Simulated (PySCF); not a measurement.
# Ionisation energy of At by level of theory

At [Xe] 4f14 5d10 6s2 6p5 (2P) → At⁺ [Xe] 4f14 5d10 6s2 6p4 (3P), as a difference of total energies. Computed with PySCF 2.14 in aug-cc-pVDZ-PP with ECP60MDF, with scalar relativity through the core potential. Correlated levels: valence: 5s2 5p6 5d10 frozen. The calculations carry no spin-orbit coupling.

```json
{"method": "UHF", "ionisation energy (eV)": "9.027"}
{"method": "LDA", "ionisation energy (eV)": "10.292"}
{"method": "PBE", "ionisation energy (eV)": "9.981"}
{"method": "PBE0", "ionisation energy (eV)": "9.997"}
{"method": "r2SCANh", "ionisation energy (eV)": "9.979"}
{"method": "wB97M-V", "ionisation energy (eV)": "9.968"}
{"method": "M06-L", "ionisation energy (eV)": "9.935"}
{"method": "ROHF", "ionisation energy (eV)": "9.058"}
{"method": "MP2 (valence)", "ionisation energy (eV)": "9.557"}
{"method": "SCS-MP2 (valence)", "ionisation energy (eV)": "9.541"}
```

Question: Estimate what BLYP gives.

Answer: 9.938 eV, closest to M06-L among the rows shown.

Question: Estimate what r2SCAN gives.

Answer: 9.968 eV, closest to wB97M-V among the rows shown.

Spin-orbit coupling is strong in these open shells (close to jj coupling). The scalar numbers leave it out and a first-order estimate fails, so it can dominate the gap to the real levels.

Errors of the correlated levels include the incompleteness of this basis and the frozen core.

For comparison: 9.318 eV (measured; NIST Atomic Spectra Database, ionization energies).
